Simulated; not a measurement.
Reaction (formal exchange of groups at a B–S bond): `BSC(=C)[SiH3]` + `CC(O)[SiH3]` → `BCC(O)[SiH3]` + `C=C([SiH3])S`

Calculated with an electronic-structure code (gas phase, PBE0-D4/def2-TZVP geometries, no zero-point term in ΔE). CBS: MP2 limit from def2 TZ/QZ plus the TZ coupled-cluster correction, frozen cores. One conformer a species, not always the lowest.

```csv
species,CCSD(T)/def2-TZVPP energy (Eh)
`BSC(=C)[SiH3]`,-791.83130
`CC(O)[SiH3]`,-445.04639
`BCC(O)[SiH3]`,-470.40639
`C=C([SiH3])S`,-766.43002
```

(1) Work out ΔE.

Largest T1 diagnostic among the species: 0.014.

## Answers

(1) ΔE = (-470.40639) + (-766.43002) − (-791.83130) − (-445.04639) = 0.04128 Eh = +108.4 kJ/mol. CCSD(T)/CBS gives +108.6 kJ/mol.

In def2-TZVPP, CCSD(T) changes the Hartree–Fock value by +12.1 kJ/mol (the triples alone add +3.7 kJ/mol) and MP2 changes it by +14.8 kJ/mol.

Wall times of runs on species here: CCSD(T)/def2-TZVPP single point (4 runs), 63 s to 5.7 min each. They ran on 2 to 4 threads of various Arm Neoverse and Intel Xeon processors. Shared hosts; development build.
